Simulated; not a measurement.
Input (r2SCAN0/def2-TZVPD):

Input:
```yaml
crystal:
  periodic: [false, false, false]
  atoms:
    - {symbol: C, position_ang: [-1.67323436, -0.00554951, -0.04317373]}
    - {symbol: I, position_ang: [0.27297455, 0.00090536, 0.00704344]}
    - {symbol: H, position_ang: [-2.21653840, 0.93356701, -0.08444468]}
    - {symbol: H, position_ang: [-2.21170666, -0.94825390, -0.02981539]}
basis:
  gaussian:
    orbitals: def2-TZVPD
hamiltonian:
  xc: {name: r2SCAN0}
total_charge: 1
output: {forces: true}
```

End of the output:

```
WARN dft: RAYON_NUM_THREADS=1 ignored (pool sized by the plan → 1); use --threads N
Functional definition: r2SCAN0
integrals: 0.03 GiB planned
735 factors; their error is unknown
mean field: 0.35 GiB planned
mean field evaluation 1: about -9148.5707 eV, gradient 7.3e1 eV
mean field evaluation 2: about -9130.0168 eV, gradient 1.1e2 eV
mean field evaluation 4: about -9162.0757 eV, gradient 5.9e0 eV
mean field evaluation 8: about -9162.1456 eV, gradient 1.6e-1 eV
mean field evaluation 16: about -9162.3720 eV, gradient 5.8e-5 eV
mean field -9162.37203078 eV, -336.7109616523 hartree, gradient 5.7e-5 eV, S^2 0.000000; 0 other end points of the search recorded, 0 dependent functions left out
the calculation of the forces begins
reference -9162.37203722 eV, -336.7109618889 hartree; 16, 16 occupied and 98, 98 virtual orbitals, 735 factors
Total energy: -9162.37203722 eV, -336.7109618889 hartree
Atom 0 at    -1.673234    -0.005550    -0.043174 Å, force     0.385242     0.001278     0.009940 eV/Å
Atom 1 at     0.272975     0.000905     0.007043 Å, force    -0.521130    -0.001728    -0.013446 eV/Å
Atom 2 at    -2.216538     0.933567    -0.084445 Å, force     0.068101    -0.060913     0.003528 eV/Å
Atom 3 at    -2.211707    -0.948254    -0.029815 Å, force     0.067787     0.061363    -0.000022 eV/Å
Dipole moment:    -0.696930    -0.002311    -0.017983 e Å
```
